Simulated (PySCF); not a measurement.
Isomers of C7H5FO, one conformer each; single-point electronic energies without zero-point terms and without any empirical dispersion term.

Level: wB97X-D/pcSseg-2 in PySCF, non-relativistic, each on one gas-phase PBE0-D3(BJ)/def2-TZVP geometry that isn't relaxed in the solvent. The solvent is an IEF-PCM continuum (Bondi radii, 1.10 Å for H, scaled by 1.2). Only the electrostatic response of the medium enters.

```json
{"isomer": "`O=C(F)C1=CC=CC=C1`", "relative energy, gas (kcal/mol)": "0.0", "dipole (D)": "3.95"}
{"isomer": "`O=CC1=CC=C(F)C=C1`", "relative energy, gas (kcal/mol)": "16.9", "dipole (D)": "2.34"}
{"isomer": "`O=Cc1cccc(F)c1`", "relative energy, gas (kcal/mol)": "17.9", "dipole (D)": "2.07"}
{"isomer": "`c1ccc(F)c(c1)C=O`", "relative energy, gas (kcal/mol)": "18.9", "dipole (D)": "3.47"}
```

How do the relative energies look in chloroform (ε = 4.711)?

```csv
isomer,"relative energy, solvent (kcal/mol)",E(solvent) − E(gas) (kcal/mol),dipole in solvent (D)
`O=C(F)C1=CC=CC=C1`,0.0,-3.6,4.75
`O=CC1=CC=C(F)C=C1`,16.1,-4.4,2.97
`O=Cc1cccc(F)c1`,17.2,-4.3,2.57
`c1ccc(F)c(c1)C=O`,18.5,-4.0,4.28
```

The order is unchanged. Conformers: `[O:1]=[C:2]([F:3])[c:4]1[cH:5][cH:6][cH:7][cH:8][cH:9]1` with O1–C2–C4–C5 -179°; `[O:1]=[CH:2][c:3]1[cH:4][cH:5][c:6]([F:7])[cH:8][cH:9]1` with O1–C2–C3–C4 0°; `[O:1]=[CH:2][c:3]1[cH:4][cH:5][cH:6][c:7]([F:8])[cH:9]1` with O1–C2–C3–C4 0°; `[O:1]=[CH:2][c:3]1[cH:4][cH:5][cH:6][cH:7][c:8]1[F:9]` with O1–C2–C3–C4 1°. The gains span 0.8 kcal/mol, the gas-phase energies 18.9 kcal/mol.

Time and hardware: 8 timed runs behind this (wB97X-D/pcSseg-2 NMR shielding; inputs of 14 atoms) took 52 s to 4.1 min of wall time each (median 1.8 min), on 2 threads of various AMD EPYC and Intel Xeon processors. The hosts were shared, so the times are rough.
